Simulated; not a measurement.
Values are calculated unless marked as measured or tabulated.
How relativity changes the ionisation of neutral francium ([Rn] 7s1) to Fr+ ([Rn]). Spin-unpolarised spherical Kohn-Sham, PBE, point nucleus unless stated (finite: rms radius 5.6951 fm), a radial shooting solver on a logarithmic mesh with Libxc functionals. A level marked "c x" has the speed of light scaled by that factor.

level                        E(Fr) (hartree)  E(Fr+) (hartree)  IE (eV)   HOMO  <r> HOMO (bohr)
non-rel.                         -22479.6791       -22479.5477    3.576     7s            6.161
scalar-rel.                      -24258.6004       -24258.4521    4.035     7s            5.514
scalar-rel., finite nucleus      -24248.4006       -24248.2525    4.032     7s            5.518
Dirac                            -24328.7531       -24328.6049    4.033  7s1/2            5.519
Dirac, finite nucleus            -24318.3899       -24318.2418    4.030  7s1/2            5.523
Dirac, c x 0.75                  -26792.9503       -26792.7705    4.894  7s1/2            4.719
Dirac, c x 1.5                   -23198.3784       -23198.2410    3.737  7s1/2            5.912
Dirac, c x 100                   -22479.8271       -22479.6957    3.576  7s1/2            6.161

NIST Atomic Spectra Database: 4.073 eV (measured). The relativistic part of the total energy of Fr is -1839 hartree (Dirac, finite nucleus), 8.2 % of the non-relativistic value. Spin polarisation and multiplet splitting of open shells are left out at every level.

Beside tabulated values, note that relativity, absent from the non-relativistic runs, is large for the heavy elements, and spin-unpolarised runs miss the spin-polarisation part of the exchange energy of open shells, and scalar-relativistic runs lack spin-orbit coupling.

Cost: 16 timed runs behind this took 0.13 to 0.22 s of wall time each (median 0.17 s), on one thread of AMD EPYC 7R43. The hosts were shared with other jobs.
